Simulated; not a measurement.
Steps of a relaxation of `O[Si@@]1([SiH3])N[C@H]1F` with RKS PBE-D4/def2-SVP.

```sh
$ dft run in.yaml --threads 2 --pin off --events-out ev --progress --plain --max-ram 22528MiB --backend cpu
```

```yaml
crystal:
  periodic: [false, false, false]
  atoms:
    - {symbol: O, position_ang: [-1.351200, -1.521700, 0.381900]}
    - {symbol: Si, position_ang: [-0.232000, -0.345200, 0.151600]}
    - {symbol: Si, position_ang: [1.619600, -0.826500, -1.005300]}
    - {symbol: N, position_ang: [-0.996500, 1.035100, -0.387400]}
    - {symbol: C, position_ang: [-0.428200, 1.304600, 0.855400]}
    - {symbol: F, position_ang: [-1.271600, 1.499600, 1.954100]}
    - {symbol: H, position_ang: [-1.996200, -1.312200, 1.100300]}
    - {symbol: H, position_ang: [1.437200, -1.106600, -2.435600]}
    - {symbol: H, position_ang: [2.340600, -1.999400, -0.367000]}
    - {symbol: H, position_ang: [2.633300, 0.294400, -0.898900]}
    - {symbol: H, position_ang: [-2.078600, 0.889900, -0.219200]}
    - {symbol: H, position_ang: [0.400500, 2.032900, 0.904200]}
basis:
  gaussian: {orbitals: def2-SVP}
hamiltonian: {xc: pbe, dispersion: d4}
relax: {f_tol: 0.03, max_steps: 200}
```

Positions (Å) and forces (eV/Å) along the path, 10 of 15 steps:

```xyz
12
step=1 energy=-23116.4161 eV
O    -1.351   -1.522    0.382   -1.021   -1.133    1.133
Si   -0.232   -0.345    0.152    1.628   -2.626    0.348
Si    1.620   -0.827   -1.005    1.541   -0.627    0.165
N    -0.997    1.035   -0.387   -4.995    2.649   -2.222
C    -0.428    1.305    0.855    1.153    1.058    2.949
F    -1.272    1.500    1.954   -0.109   -0.087   -0.370
H    -1.996   -1.312    1.100    0.374   -0.305   -0.389
H     1.437   -1.107   -2.436   -0.197   -0.151   -0.646
H     2.341   -1.999   -0.367   -0.144    0.017   -0.111
H     2.633    0.294   -0.899   -0.314    0.101    0.053
H    -2.079    0.890   -0.219    2.145    0.681   -0.919
H     0.401    2.033    0.904   -0.061    0.423    0.009
12
step=2 energy=-23117.1035 eV
O    -1.284   -1.540    0.416   -0.387   -0.447    0.694
Si   -0.225   -0.296    0.093    0.780   -1.415    0.027
Si    1.684   -0.931   -1.039    0.341    0.113    0.099
N    -1.015    1.158   -0.395   -2.119    0.958   -1.010
C    -0.462    1.335    0.914    0.538    0.709    1.399
F    -1.374    1.456    1.968    0.077   -0.214   -0.274
H    -1.872   -1.383    1.189    0.208   -0.109   -0.287
H     1.441   -1.198   -2.490   -0.022   -0.037   -0.162
H     2.369   -2.122   -0.412   -0.092    0.107   -0.018
H     2.570    0.294   -0.891   -0.055   -0.213   -0.092
H    -2.064    1.040   -0.336    0.923    0.510   -0.417
H     0.309    2.132    1.017   -0.192    0.038    0.042
12
step=3 energy=-23117.3307 eV
O    -1.256   -1.584    0.516    0.268    0.039    0.016
Si   -0.236   -0.314    0.069   -0.092   -0.201    0.073
Si    1.703   -0.936   -1.067   -0.068    0.075   -0.054
N    -1.007    1.212   -0.422   -0.032   -0.265    0.175
C    -0.479    1.324    0.944    0.076    0.372    0.071
F    -1.436    1.367    1.961    0.078   -0.173   -0.153
H    -1.838   -1.397    1.276    0.046    0.063   -0.024
H     1.450   -1.218   -2.525    0.007   -0.036    0.049
H     2.348   -2.119   -0.406   -0.001   -0.028   -0.005
H     2.616    0.260   -0.954   -0.037   -0.067   -0.017
H    -2.036    1.192   -0.454   -0.057    0.362   -0.189
H     0.248    2.157    1.097   -0.188   -0.139    0.059
12
step=6 energy=-23117.5383 eV
O    -1.034   -1.598    0.683    0.197   -0.095   -0.215
Si   -0.175   -0.282    0.084   -0.236    0.083    0.196
Si    1.701   -0.964   -1.106   -0.014   -0.065   -0.057
N    -1.008    1.184   -0.369    0.083   -0.396    0.015
C    -0.553    1.313    0.982   -0.532    0.402    0.306
F    -1.548    1.126    1.994   -0.193   -0.304   -0.157
H    -1.722   -1.333    1.324    0.001    0.107    0.043
H     1.311   -1.322   -2.514    0.029   -0.009   -0.013
H     2.324   -2.154   -0.432    0.008    0.007   -0.010
H     2.676    0.178   -1.129   -0.008    0.008   -0.010
H    -1.847    1.571   -0.829    0.254    0.138    0.301
H    -0.048    2.227    1.346    0.411    0.124   -0.399
12
step=9 energy=-23117.6166 eV
O    -1.018   -1.665    0.668    0.040   -0.015   -0.039
Si   -0.190   -0.302    0.145   -0.028   -0.002    0.054
Si    1.674   -0.956   -1.089    0.011   -0.004   -0.007
N    -1.032    1.130   -0.328   -0.067    0.041   -0.017
C    -0.592    1.323    1.010    0.087   -0.140   -0.027
F    -1.587    1.176    2.005   -0.062    0.108    0.014
H    -1.738   -1.438    1.289   -0.001    0.004    0.000
H     1.262   -1.356   -2.480    0.007   -0.004    0.001
H     2.378   -2.105   -0.422   -0.003    0.003   -0.009
H     2.603    0.224   -1.169    0.003    0.001   -0.016
H    -1.698    1.697   -0.863    0.027   -0.021    0.019
H     0.013    2.216    1.268   -0.013    0.029    0.027
12
step=10 energy=-23117.6185 eV
O    -1.009   -1.688    0.670    0.002    0.002   -0.029
Si   -0.196   -0.309    0.163   -0.105   -0.031    0.019
Si    1.669   -0.950   -1.085    0.000   -0.010    0.009
N    -1.044    1.120   -0.310    0.156   -0.121   -0.063
C    -0.585    1.316    1.023   -0.198    0.187   -0.070
F    -1.603    1.240    1.999    0.018   -0.009    0.146
H    -1.759   -1.502    1.269    0.073    0.031   -0.056
H     1.246   -1.368   -2.468   -0.007    0.002    0.006
H     2.398   -2.086   -0.423    0.003    0.001   -0.002
H     2.582    0.240   -1.192   -0.004    0.002   -0.003
H    -1.648    1.721   -0.878    0.017   -0.007    0.053
H     0.027    2.211    1.266    0.044   -0.047   -0.011
12
step=11 energy=-23117.6227 eV
O    -1.004   -1.696    0.654   -0.029    0.013    0.016
Si   -0.195   -0.307    0.172   -0.020   -0.039   -0.005
Si    1.669   -0.949   -1.077    0.005    0.006   -0.003
N    -1.043    1.116   -0.310    0.072   -0.068    0.074
C    -0.595    1.323    1.025   -0.017    0.076   -0.001
F    -1.605    1.256    2.011    0.046    0.009    0.001
H    -1.759   -1.508    1.248    0.035   -0.008   -0.033
H     1.232   -1.372   -2.454   -0.002   -0.003   -0.001
H     2.406   -2.084   -0.421   -0.003    0.007    0.003
H     2.581    0.240   -1.201   -0.003   -0.002    0.002
H    -1.648    1.716   -0.873   -0.047    0.048   -0.061
H     0.037    2.208    1.259   -0.038   -0.039    0.008
12
step=13 energy=-23117.6241 eV
O    -1.014   -1.717    0.633    0.004    0.001    0.001
Si   -0.209   -0.317    0.179   -0.011   -0.005   -0.001
Si    1.661   -0.941   -1.071   -0.001    0.002    0.013
N    -1.069    1.102   -0.289   -0.068    0.072   -0.066
C    -0.588    1.325    1.030    0.031   -0.005    0.014
F    -1.567    1.295    2.044    0.001    0.000   -0.008
H    -1.788   -1.553    1.205    0.000    0.006   -0.004
H     1.233   -1.401   -2.439    0.001    0.002    0.008
H     2.423   -2.045   -0.392    0.004    0.004   -0.007
H     2.546    0.267   -1.215   -0.001   -0.005   -0.003
H    -1.619    1.731   -0.883    0.047   -0.063    0.053
H     0.066    2.200    1.234   -0.006   -0.008    0.000
12
step=14 energy=-23117.6240 eV rejected
O    -1.018   -1.716    0.631   -0.001    0.010   -0.013
Si   -0.210   -0.318    0.177    0.002    0.008   -0.008
Si    1.665   -0.942   -1.066   -0.008   -0.001   -0.003
N    -1.070    1.103   -0.285   -0.009   -0.031    0.000
C    -0.577    1.325    1.030    0.007    0.001    0.008
F    -1.546    1.290    2.052   -0.021    0.007    0.013
H    -1.817   -1.548    1.167    0.012    0.003    0.007
H     1.235   -1.423   -2.426    0.005    0.002    0.000
H     2.443   -2.030   -0.380   -0.005    0.002    0.004
H     2.538    0.272   -1.229   -0.004    0.000   -0.002
H    -1.639    1.728   -0.863   -0.002   -0.001   -0.023
H     0.073    2.204    1.225    0.024    0.001    0.017
12
step=15 energy=-23117.6244 eV
O    -1.019   -1.718    0.629    0.001    0.003   -0.003
Si   -0.212   -0.318    0.178   -0.006    0.001    0.002
Si    1.662   -0.941   -1.067    0.004    0.000   -0.006
N    -1.071    1.102   -0.287   -0.019    0.019   -0.017
C    -0.583    1.324    1.030    0.007   -0.009    0.011
F    -1.557    1.296    2.048   -0.001    0.000   -0.001
H    -1.804   -1.553    1.187    0.006    0.004   -0.002
H     1.234   -1.414   -2.430    0.000   -0.002    0.003
H     2.437   -2.033   -0.384   -0.004    0.002    0.001
H     2.538    0.272   -1.226   -0.004    0.000    0.003
H    -1.625    1.731   -0.875    0.016   -0.020    0.010
H     0.074    2.197    1.231    0.001    0.000   -0.001
```

Run time 47 s (2 threads of an AMD EPYC 7R13 on a shared host); peak host memory 0.24 GiB.
